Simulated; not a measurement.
Reactions of C3H6BIn (`[InH2][BH]C1=CC1`).

Isolated molecules relaxed with PBE0-D4/def2-TZVP; ΔE leaves out vibrations. CCSD(T)/CBS is the MP2 limit (def2-TZVPP, def2-QZVPP) plus CCSD(T) − MP2 in def2-TZVPP, frozen cores. This one scheme is used for every species, atoms too. For atomizations the MP2-based limit and the directly extrapolated one differ by several kJ/mol either way, and by 10 to 25 for some Ge, Se and Sn compounds, so smaller differences from it don't rank the levels. No spin–orbit coupling; open shells (•) take unrestricted orbitals. Spin–orbit coupling would lower the free atoms: a little for B, C; strongly for In. Elements past krypton have def2 core potentials. Bonds to Br, Ga, Ge, In, Se, Te are less sure, by a few kJ/mol each and by 10 to 20 or more in all where they break to atoms, as the def2 sets lack core-valence functions. Scalar relativity is left out up to krypton. Each species was taken in one conformer, which may not be the lowest. Close contacts that the SMILES don't draw, and that count in the energies: In···N 2.43 Å in `NC[NH][InH2]`; In···Se 2.97 Å in `C[Se][GeH2][BH][InH2]`.

Task: Order these by ΔE at CCSD(T)/CBS, lowest first. (Estimate.)
A. `[InH2][BH]C1=CC1` + `C[Se][GeH3]` → `C[Se][GeH2][BH][InH2]` + `C1=CC1`
B. `[InH2][BH]C1=CC1` + H–F → `[F][InH2]` + `BC1=CC1`
C. `[InH2][BH]C1=CC1` → B• + 3 C• + 6 H• + In•
D. `[InH2][BH]C1=CC1` + CH₄ → `C[BH][InH2]` + `C1=CC1`
E. `[InH2][BH]C1=CC1` + HBr → `[Br][InH2]` + `BC1=CC1`
F. `[InH2][BH]C1=CC1` + `[NH2][GaH][OH]` → `[OH][GaH][NH][InH2]` + `BC1=CC1`
G. `[InH2][BH]C1=CC1` + H₂Te → `[InH2][BH][TeH]` + `C1=CC1`
H. `[InH2][BH]C1=CC1` + `NCN` → `NC[NH][InH2]` + `BC1=CC1`

Result: E (-34.4 kcal/mol), B (-16.5 kcal/mol), H (-10.7 kcal/mol), F (-8.1 kcal/mol), G (-5.4 kcal/mol), A (+7.4 kcal/mol), D (+19.6 kcal/mol), C (+926.1 kcal/mol).

Largest T1 diagnostic: 0.016, for `[F][InH2]`.

Wall-clock times of runs on species here (2 to 13 atoms): PBE0-D4/def2-TZVPP single point (17 runs), 0.15 to 10 s each on 2 to 4 threads, plus one NVIDIA H100 GPU for one of the runs; PBE0-D4/def2-TZVP vibrational analysis (17 runs), 1.2 s to 3 min each on 2 to 4 threads, plus one NVIDIA H100 GPU for one of the runs. They ran on various AMD EPYC, Arm Neoverse and Intel Xeon processors (where recorded). Some hosts and some GPUs were shared, so the times are rough. The program was a development build.
